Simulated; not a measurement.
Input (PBE0/6-31G*):

Input:
```yaml
crystal:
  periodic: [false, false, false]
  atoms:
    - {symbol: C, position_ang: [-1.60582697, -1.02727138, 0.44739411]}
    - {symbol: C, position_ang: [-1.80447749, 0.51043250, 0.56342512]}
    - {symbol: C, position_ang: [-0.47463918, 1.08763206, 0.18295286]}
    - {symbol: C, position_ang: [0.41342673, 0.06265570, -0.12254029]}
    - {symbol: C, position_ang: [-0.18079215, -1.18696407, 0.01131794]}
    - {symbol: C, position_ang: [1.76763723, 0.26788917, -0.52393026]}
    - {symbol: N, position_ang: [2.86034760, 0.43349175, -0.84781121]}
    - {symbol: H, position_ang: [-2.29608539, -1.47589989, -0.27367452]}
    - {symbol: H, position_ang: [-1.79137476, -1.53683537, 1.39796277]}
    - {symbol: H, position_ang: [-2.09461610, 0.81047977, 1.57508486]}
    - {symbol: H, position_ang: [-2.59932673, 0.87141524, -0.09655242]}
    - {symbol: H, position_ang: [-0.24238715, 2.14065299, 0.15121527]}
    - {symbol: H, position_ang: [0.30938786, -2.13049889, -0.17107438]}
basis:
  gaussian:
    orbitals: 6-31G*
hamiltonian:
  xc: {name: PBE0}
magnetization: {spin_polarized: true, initial_magnetization: 1}
```

Output:

```
Functional definition: PBE0
integrals: 0.08 GiB planned
1198 factors; integrals over basis functions are off by at most 1.0e-3 eV
0.18 GiB of the device are held for the grids
0.56 GiB of device memory are held for the factors and their scratch space
mean field: 0.38 GiB planned
mean field evaluation 1: about -7791.8727 eV, gradient 3.7e1 eV
mean field evaluation 2: about -7787.5619 eV, gradient 4.9e1 eV
mean field evaluation 4: about -7798.0064 eV, gradient 2.9e0 eV
mean field evaluation 8: about -7798.4485 eV, gradient 3.6e-1 eV
mean field evaluation 16: about -7798.4508 eV, gradient 4.0e-3 eV
mean field -7798.45076760 eV, -286.5877797293 hartree, gradient 5.1e-5 eV, S^2 0.796116; 0 other end points of the search recorded, 0 dependent functions left out
reference -7798.45078520 eV, -286.5877803765 hartree; 25, 24 occupied and 92, 93 virtual orbitals, 1198 factors
Total energy: -7798.45078520 eV, -286.5877803765 hartree
```

It need not be the lowest isomer of its formula.
